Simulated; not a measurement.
Reaction (redistribution): `B/C=N\BO` + `[OH][Ge]([F])([F])[F]` → `B/C=N\BF` + `[OH][Ge]([OH])([F])[F]`

Calculated with an electronic-structure code (gas phase, PBE0-D4/def2-TZVP geometries, no zero-point term in ΔE). CBS: MP2 limit from def2 TZ/QZ plus the TZ coupled-cluster correction, frozen cores. Double bonds are as drawn, so ΔE can hold a change between cis and trans. Functionals use def2-TZVPP. HSE06 is defined as in plane-wave codes. For Ge outer-core shells are correlated without core-valence functions, which leaves a few kJ/mol of doubt a bond. Scalar relativity is left out up to krypton. One conformer a species, not always the lowest. Close contacts that the SMILES don't draw, and that count in the energies: N···B 1.92 Å in `B/C=N\BO`; N···B 1.97 Å in `B/C=N\BF`.

Question: Is it downhill or uphill in electronic energy at CCSD(T)/CBS, and by how much? (An estimate is asked.)

Answer: The calculation gave: Nearly level: ΔE = -0.7 kJ/mol.

Question: What do these levels give: r2SCANh-D4, r2SCAN0-D4, HSE06-D4, ωB97M-V, HSE06, CAM-B3LYP? (Best estimate.)

Answer: the program gave: r2SCANh-D4 2.2, r2SCAN0-D4 1.6, HSE06-D4 2.4, ωB97M-V 1.8, HSE06 2.4, CAM-B3LYP -0.6 kJ/mol.

Largest T1 diagnostic among the species: 0.016.

In def2-TZVPP, CCSD(T) changes the Hartree–Fock value by +7.3 kJ/mol (the triples alone add +1.2 kJ/mol) and MP2 changes it by +9.5 kJ/mol. At CCSD(T), def2-SVP lies +7.8 kJ/mol from the extrapolated value and def2-TZVPP +1.9 kJ/mol.

Wall times of runs on species here (6 to 10 atoms): HSE06-D4/def2-TZVPP single point, 2.2 s on 4 threads; PBE0-D4/def2-TZVP vibrational analysis (4 runs), 59 s to 2.8 min each on 2 to 4 threads. They ran on various AMD EPYC and Arm Neoverse processors (where recorded). Some hosts were shared with other jobs. The program was a development build.
